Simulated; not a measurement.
Reactions of CH2OTe, SMILES `O=C[TeH]`.

Computed with an electronic-structure code on PBE0-D4/def2-TZVP structures; ΔE is electronic, products minus reactants. CCSD(T)/CBS is the MP2 limit (def2-TZVPP, def2-QZVPP) plus CCSD(T) − MP2 in def2-TZVPP, frozen cores. This one scheme is used for every species, atoms too. DFT in def2-TZVPP. Open shells (•) are unrestricted, without spin–orbit coupling. Spin–orbit coupling would lower the free atoms: a little for C, O; strongly for Te. Elements past krypton have def2 core potentials. Bonds to As, Ge, Te are less sure, by a few kJ/mol each and by 10 to 20 or more in all where they break to atoms, as the def2 sets lack core-valence functions. Scalar relativity is left out up to krypton. Each species was taken in one conformer, which may not be the lowest.

| reaction | B2PLYP (kJ/mol) |
| --- | --- |
| `O=C[TeH]` + propene → `C=CC[TeH]` + `C=O` | 40 |
| `O=C[TeH]` + `O=CO` → `O=C(O)[TeH]` + `C=O` | 25 |
| `O=C[TeH]` + `[AlH2][CH2][SiH3]` → `[SiH3][CH2][AlH][TeH]` + `C=O` | -124 |
| `O=C[TeH]` → C• + 2 H• + O• + Te• | 1672 |
| `O=C[TeH]` + `N[AsH]O` → `N[AsH][TeH]` + `O=CO` | -93 |
| `O=C[TeH]` + `NBF` → `NB(F)[TeH]` + `C=O` | -28 |
| `O=C[TeH]` + `NCF` → `O=CNCF` + H₂Te | -38 |
| `O=C[TeH]` + `C=[CH][GeH3]` → `C=[C]([GeH3])[TeH]` + `C=O` | 31 |
| `O=C[TeH]` + H₂ → H₂Te + `C=O` | -19 |
| `O=C[TeH]` + `OC[SiH2]Cl` → `O=COC[SiH2]Cl` + H₂Te | -49 |

(1) Give the CCSD(T)/CBS values in the same order. (An estimate is asked.)

Largest T1 diagnostic: 0.016, for `O=C[TeH]`.

## Answers

(1) The calculation gave: 30, 20, -136, 1697, -94, -38, -36, 19, -20, -47 kJ/mol.

Wall times of runs on species here (2 to 11 atoms): PBE0-D4/def2-TZVPP single point (20 runs), 0.05 to 4.4 s each; PBE0-D4/def2-TZVP relaxation (20 runs), 0.15 to 90 s each; MP2/def2-QZVPP single point (15 runs), 6 to 32 s each; PBE0-D4/def2-TZVP vibrational analysis (18 runs), 0.15 s to 4.7 min each. They ran on 2 to 4 threads of various AMD EPYC, Arm Neoverse and Intel Xeon processors (where recorded). Some hosts were shared, so the times are rough. The program was a development build.
